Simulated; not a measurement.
**Molecular dynamics of C$_{4}$H$_{9}$BS**

Input:

```yaml
crystal:
  periodic: [false, false, false]
  atoms:
    - { symbol: C, position_ang: [-2.006499, 1.063506, 1.664999] }
    - { symbol: C, position_ang: [-1.19433, 0.553594, 0.70185] }
    - { symbol: B, position_ang: [-0.504023, 1.455774, -0.342335] }
    - { symbol: S, position_ang: [0.604974, 0.956826, -1.602365] }
    - { symbol: C, position_ang: [0.787631, -0.872513, -1.37079] }
    - { symbol: C, position_ang: [1.770033, -1.241288, -0.224708] }
    - { symbol: H, position_ang: [-2.510088, 0.434198, 2.422446] }
    - { symbol: H, position_ang: [-2.201762, 2.147854, 1.740144] }
    - { symbol: H, position_ang: [-1.056746, -0.54518, 0.708409] }
    - { symbol: H, position_ang: [-0.72415, 2.612355, -0.330278] }
    - { symbol: H, position_ang: [1.17131, -1.27151, -2.332015] }
    - { symbol: H, position_ang: [-0.204031, -1.332382, -1.188582] }
    - { symbol: H, position_ang: [1.875573, -2.341193, -0.155215] }
    - { symbol: H, position_ang: [2.770536, -0.806943, -0.408996] }
    - { symbol: H, position_ang: [1.399872, -0.863998, 0.746938] }
magnetization:
  spin_polarized: true
basis:
  gaussian: { orbitals: STO-3G }
hamiltonian:
  xc: pbe
  dispersion: d4
md:
  timestep: 1.0
  n_steps: 150
  ensemble: nve
  temperature: 500.0
  initial_velocities: maxwell_boltzmann
  seed: 844379
  masses: [{ species: H, mass: 10.0 }]
```

Run as:

```bash
$ dft run input.yaml --threads 1 --pin off --max-ram 2048MiB --backend cpu --events-out ev --progress --plain --runs-dir out
```

It starts from a relaxed structure.

Output, in part (step lines, the closing report, with atoms numbered from 0):

```
md step     0: t =     0.00 fs  T =   500.0 K  F+E_penalty+E_count = -15615.64161784 eV  E_kin = 0.840190 eV  conserved = -15614.80142784 eV  (28 SCF iters)
[... lines left out ...]
Total energy: -15615.28047048 eV, -573.8509728730 hartree
Atom 0 at    -1.929963     1.092182     1.728737 Å, force    -0.412605    -0.125510     0.939337 eV/Å
Atom 1 at    -1.577898     0.578871     0.544312 Å, force     1.547533     1.490432    -1.636873 eV/Å
Atom 2 at    -0.677860     1.450775    -0.478300 Å, force    -0.895542    -0.703426     0.835140 eV/Å
Atom 3 at     0.623836     0.934542    -1.528484 Å, force    -0.100340    -0.547482     0.074444 eV/Å
Atom 4 at     0.860825    -0.923939    -1.269531 Å, force    -1.330982     1.193133    -0.116807 eV/Å
Atom 5 at     1.944545    -1.229252    -0.240218 Å, force    -0.099144    -1.400524     0.677515 eV/Å
Atom 6 at    -2.481177     0.575626     2.516720 Å, force    -0.421819    -0.793291     0.064222 eV/Å
Atom 7 at    -1.671212     2.078017     2.095926 Å, force     0.500130     0.980664    -0.316778 eV/Å
Atom 8 at    -1.880068    -0.430045     0.282420 Å, force    -0.218570    -0.918732    -0.024481 eV/Å
Atom 9 at    -0.919874     2.610222    -0.533090 Å, force     0.228802    -0.153790    -0.007716 eV/Å
Atom 10 at     1.160589    -1.332589    -2.241123 Å, force     0.140820    -0.065214    -0.545513 eV/Å
Atom 11 at    -0.117536    -1.399981    -1.001037 Å, force     0.426912     0.225997     0.028275 eV/Å
Atom 12 at     2.168638    -2.330426    -0.376183 Å, force     0.054957     0.821618     0.636299 eV/Å
Atom 13 at     2.864149    -0.664844    -0.422056 Å, force     0.386987     0.255727    -0.165848 eV/Å
Atom 14 at     1.595706    -1.013423     0.801063 Å, force     0.192861    -0.259603    -0.441216 eV/Å
Dipole moment:     0.204640    -0.361260    -0.052721 e Å
```

The steps, from the saved trajectory:

| time (fs) | T (K) | potential energy less start (eV) | conserved less start (meV/atom) |
| --- | --- | --- | --- |
| 0.0 | 500 | 0.000 | 0.00 |
| 5.0 | 299 | 0.343 | 0.30 |
| 10.0 | 287 | 0.361 | 0.17 |
| 15.0 | 267 | 0.395 | 0.20 |
| 20.0 | 265 | 0.397 | 0.20 |
| 25.0 | 304 | 0.332 | 0.19 |
| 30.0 | 309 | 0.324 | 0.18 |
| 35.0 | 288 | 0.359 | 0.19 |
| 40.0 | 258 | 0.410 | 0.23 |
| 45.0 | 276 | 0.378 | 0.13 |
| 50.0 | 204 | 0.502 | 0.28 |
| 55.0 | 278 | 0.374 | 0.11 |
| 60.0 | 226 | 0.465 | 0.26 |
| 65.0 | 296 | 0.344 | 0.12 |
| 70.0 | 216 | 0.481 | 0.22 |
| 75.0 | 181 | 0.539 | 0.25 |
| 80.0 | 282 | 0.368 | 0.14 |
| 85.0 | 232 | 0.454 | 0.20 |
| 90.0 | 207 | 0.495 | 0.19 |
| 95.0 | 214 | 0.483 | 0.18 |
| 100.0 | 181 | 0.539 | 0.21 |
| 105.0 | 182 | 0.538 | 0.19 |
| 110.0 | 203 | 0.502 | 0.16 |
| 115.0 | 161 | 0.573 | 0.25 |
| 120.0 | 235 | 0.448 | 0.14 |
| 125.0 | 236 | 0.447 | 0.20 |
| 130.0 | 221 | 0.472 | 0.20 |
| 135.0 | 217 | 0.478 | 0.16 |
| 140.0 | 155 | 0.583 | 0.26 |
| 145.0 | 254 | 0.416 | 0.15 |
| 150.0 | 287 | 0.361 | 0.17 |

All steps were run. The conserved energy stayed within 0.33 meV per atom of its start (net change 0.17 meV per atom), so the integration is sound. The temperature averaged 0.43 of the 500 K drawn at the start: a run that starts near a minimum puts about half its kinetic energy into the potential. A run of 0.15 ps of so small a system gives no equilibrium averages. Limits of this set-up: minimal basis.

The same pairs are bonded in the first frame and the last. Pairs count as bonded within 1.25 times the sum of covalent radii (0.12 Å more for H–H).

Last frame:

```xyz
15
Properties=species:S:1:pos:R:3
C -1.930 1.092 1.729
C -1.578 0.579 0.544
B -0.678 1.451 -0.478
S 0.624 0.934 -1.528
C 0.861 -0.924 -1.270
C 1.944 -1.229 -0.240
H -2.481 0.576 2.517
H -1.671 2.078 2.096
H -1.880 -0.430 0.282
H -0.920 2.610 -0.533
H 1.161 -1.333 -2.241
H -0.117 -1.400 -1.001
H 2.169 -2.330 -0.376
H 2.864 -0.665 -0.422
H 1.596 -1.013 0.801
```

Time of the run: 9.4 min on 1 thread of Intel(R) Xeon(R) Platinum 8375C CPU @ 2.90GHz (Ice Lake), with other jobs on the host, peak memory 0.15 GiB.
